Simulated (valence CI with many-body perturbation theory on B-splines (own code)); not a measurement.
Values are calculated unless marked as measured or tabulated.
# From CI to CI+MBPT in Fm92+

Method: configuration interaction combined with many-body perturbation theory (CI+MBPT): six valence electrons over a frozen Dirac-Fock core [He], a basis of 9 s, 9 p, 8 d, 6 f, 3 g, 1 h functions for each j, with the one-electron correlation potential Σ1, the two-electron term Σ2, the three-electron term Σ3, Breit, model QED; selected CI, second order for the rest, scaled by the run's own slope (own B-spline code, finite nucleus).

The last digits are not significant, and no measured levels were compared; by estimate large intervals hold to a few tenths of a per cent, small ones and those within an open d or f shell to about a per cent. Among the levels kept, up to 2400 cm⁻¹ of a level comes from second order outside the variational space, and about a tenth of that is noise between levels of different J, which matters for small intervals.

Each rung adds one term. CI alone is the Dirac-Coulomb CI over the frozen core; QED comes last and gives the full result, which names the levels. Energies are above (2s^2 2p1/2^2 2p3/2^2) J=2 on the same rung, in eV.

Levels are named by their leading jj configuration (3d3/2^4 stands for four electrons in 3d with j = 3/2), which in mixed levels can hold well under half, so a name can repeat and another be missing. Letters in brackets count levels of one name in rising energy.

| Level | CI alone | Σ1 | Σ2 | Σ3 | Breit | QED | Full |
| --- | --- | --- | --- | --- | --- | --- | --- |
| (2s^2 2p1/2^2 2p3/2^2) J=0 | 75 | 0.0 | +0.5 | -0.1 | +22.5 | -0.1 | 98 |
| (2s^2 2p1/2 2p3/2^3) J=1 | 6074 | +0.6 | +0.3 | -0.3 | -62.6 | +1.2 | 6013 |
| (2s^2 2p1/2 2p3/2^3) J=2 | 6109 | +0.6 | +0.3 | -0.3 | -83.1 | +1.2 | 6028 |
| (2s 2p1/2^2 2p3/2^3) J=2 | 6755 | 0.0 | -0.5 | -0.5 | -22.4 | -52.1 | 6679 |
| (2s 2p1/2^2 2p3/2^3) J=1 | 6879 | 0.0 | -0.7 | -0.7 | -12.1 | -52.2 | 6813 |
| (2s^2 2p3/2^4) J=0 | 12235 | +1.2 | +0.8 | -0.5 | -125.7 | +2.1 | 12113 |
| (2s 2p1/2 2p3/2^4) J=0 | 12853 | +0.6 | +0.2 | -0.7 | -79.6 | -51.1 | 12723 |
| (2s 2p1/2 2p3/2^4) J=1 | 12913 | +0.6 | -0.2 | -0.7 | -95.6 | -51.1 | 12766 |
| (2p1/2^2 2p3/2^4) J=0 | 13684 | -0.1 | -0.8 | -1.0 | -28.4 | -104.2 | 13550 |
| (2s^2 2p1/2^2 2p3/2 3s) J=2 | 15519 | +0.2 | +0.2 | -0.3 | -20.5 | +7.1 | 15505 |
| (2s^2 2p1/2^2 2p3/2 3s) J=1 | 15531 | +0.2 | +0.2 | -0.3 | -19.3 | +7.1 | 15519 |
| (2s^2 2p1/2^2 2p3/2 3p1/2) J=2 | 15723 | +0.1 | +0.1 | -0.3 | -6.6 | -8.5 | 15707 |
| (2s^2 2p1/2^2 2p3/2 3p1/2) J=1 | 15717 | +0.1 | +0.2 | -0.3 | -0.3 | -8.5 | 15708 |
| (2s^2 2p1/2^2 2p3/2 3p3/2) J=3 | 17480 | +0.2 | +0.3 | -0.3 | -28.3 | -7.6 | 17444 |
| (2s^2 2p1/2^2 2p3/2 3p3/2) J=1 | 17479 | +0.2 | +0.2 | -0.3 | -26.2 | -7.6 | 17446 |
| (2s^2 2p1/2^2 2p3/2 3p3/2) J=2 | 17522 | +0.2 | +0.1 | -0.3 | -24.8 | -7.6 | 17490 |
| (2s^2 2p1/2^2 2p3/2 3p3/2) J=0 | 17555 | +0.2 | +0.6 | -0.3 | -16.2 | -7.6 | 17532 |
| (2s^2 2p1/2^2 2p3/2 3d3/2) J=2 | 17654 | +0.3 | +0.2 | -0.3 | -23.9 | -10.5 | 17620 |
| (2s^2 2p1/2^2 2p3/2 3d3/2) J=3 | 17670 | +0.3 | +0.3 | -0.3 | -30.1 | -10.5 | 17629 |
| (2s^2 2p1/2^2 2p3/2 3d3/2) J=1 | 17671 | +0.3 | +0.2 | -0.3 | -23.5 | -10.5 | 17637 |
| (2s^2 2p1/2^2 2p3/2 3d3/2) J=0 | 17671 | +0.3 | +0.6 | -0.3 | -12.4 | -10.5 | 17649 |
| (2s^2 2p1/2^2 2p3/2 3d5/2) J=4 | 18041 | +0.3 | +0.6 | -0.3 | -35.8 | -9.7 | 17996 |
| (2s^2 2p1/2^2 2p3/2 3d5/2) J=2 | 18056 | +0.3 | +0.3 | -0.3 | -32.8 | -9.7 | 18014 |
| (2s^2 2p1/2^2 2p3/2 3d5/2) J=3 | 18080 | +0.3 | +0.3 | -0.3 | -37.0 | -9.7 | 18033 |
| (2s^2 2p1/2^2 2p3/2 3d5/2) J=1 | 18094 | +0.3 | +0.2 | -0.3 | -28.9 | -9.7 | 18056 |
| (2s^2 2p1/2 2p3/2^2 3s) J=2 [a] | 21595 | +0.8 | +0.6 | -0.5 | -95.0 | +8.3 | 21509 |
| (2s^2 2p1/2 2p3/2^2 3s) J=1 [a] | 21614 | +0.8 | +0.6 | -0.5 | -95.6 | +8.4 | 21528 |
| (2s^2 2p1/2 2p3/2^2 3s) J=3 | 21642 | +0.8 | +0.7 | -0.5 | -123.0 | +8.4 | 21528 |
| (2s^2 2p1/2 2p3/2^2 3s) J=2 [b] | 21654 | +0.8 | +0.6 | -0.5 | -118.8 | +8.4 | 21544 |
| (2s^2 2p1/2 2p3/2^2 3s) J=0 | 21699 | +0.8 | +0.9 | -0.6 | -84.3 | +8.2 | 21624 |
| (2s^2 2p1/2 2p3/2^2 3s) J=1 [b] | 21706 | +0.8 | +0.6 | -0.6 | -88.8 | +8.3 | 21627 |

The middle columns are the shifts that each term adds.

How does the ionisation energy move along the ladder, and which term matters most?

CI alone 31383, + Σ1 31383, + Σ2 31384, + Σ3 31383, + Breit 31346, + QED 31336 eV. The largest step is Breit, -37 eV. NIST lists 31300 ± 400 eV (theoretical).

Run time: the run behind this took 4.7 min on one thread of Intel Xeon at 2.3 GHz. The host was shared, so the time is rough.
